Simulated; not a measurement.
Saddle point of CH5Cl3Si, singlet (SiHCl₃ ([Cl][SiH]([Cl])[Cl]) + CH₄ → CH₃Cl₃Si ([CH3][Si]([Cl])([Cl])[Cl]) + H₂; bonds formed: Si1–C7, H2–H6; bonds broken: Si1–H2, H6–C7), PBE0-D4/def2-TZVP structure:

Si1  (-0.602, 0.707, -0.032)
H2  (-1.504, -0.582, -0.437)
Cl3  (-1.003, 1.436, -1.907)
Cl4  (-1.827, 0.910, 1.600)
Cl5  (0.846, 2.126, 0.522)
H6  (-0.412, -0.876, -0.227)
C7  (0.890, -0.797, 0.086)
H8  (1.609, -0.391, -0.623)
H9  (0.796, -1.877, -0.101)
H10  (1.207, -0.656, 1.118)
(Å)

Energies are electronic, without zero-point energy. Barriers and step energies count from the start structure reached by relaxing down the imaginary mode; all methods use the PBE0-D4 structures, on which another method's saddle can fall below an end. Basis: def2-TZVPP, with def2-QZVPP for the basis limit; cores frozen in the correlated methods. B3LYP uses VWN-RPA correlation. Extrapolation: Hartree–Fock as exp(−7.88 √X), correlation as X^−2.97.

| method | barrier (eV) | step energy (eV) |
| --- | --- | --- |
| SPW92 | 2.463 | 0.071 |
| PBE-D4 | 2.894 | 0.089 |
| BLYP-D4 | 3.221 | 0.115 |
| r2SCAN-D4 | 3.054 | 0.095 |
| B97M-V | ? | 0.135 |
| PBE0-D4 | ? | 0.110 |
| B3LYP-D4 | 3.347 | 0.142 |
| r2SCAN0-D4 | 3.182 | 0.113 |
| BHLYP-D4 | 3.585 | 0.178 |
| CAM-B3LYP-D4 | 3.413 | 0.165 |
| wB97X-V | 3.344 | 0.129 |
| wB97M-V | 3.282 | 0.101 |
| B2PLYP | 3.434 | 0.171 |
| PBE-QIDH | 3.243 | 0.116 |
| RPA on PBE | 3.421 | 0.164 |
| HF | ? | 0.330 |
| MP2 | 3.305 | 0.073 |
| CCSD | 3.539 | 0.175 |
| CCSD(T) | 3.397 | 0.136 |

(1) Fill in the withheld barriers. (Judge from chemistry; the value comes from the calculation.)

No T1 diagnostic of these runs exceeds 0.010.

Results:

(1) By the calculation: B97M-V 3.182; HF 4.307; PBE0-D4 3.076 eV. Each is the energy of the saddle less that of the start structure, by the same method.

For comparison, the barrier by CCSD(T) at an estimated basis limit (MP2 extrapolated from triple and quadruple zeta, plus CCSD(T) − MP2 in triple zeta) is 3.334 eV.

Labels in which every atom is bracketed show which atoms are joined, not bond orders.

For scale, one of the runs: CCSD(T)/def2-TZVPP, 269 basis functions, launched by `dft run in.yaml --threads 8 --pin off --events-out ev --progress --plain --max-ram 19148MiB`. Time: 2.5 min of wall clock on 8 CPU threads of an Intel Xeon; the host was shared. Peak host memory: 6.3 GiB.
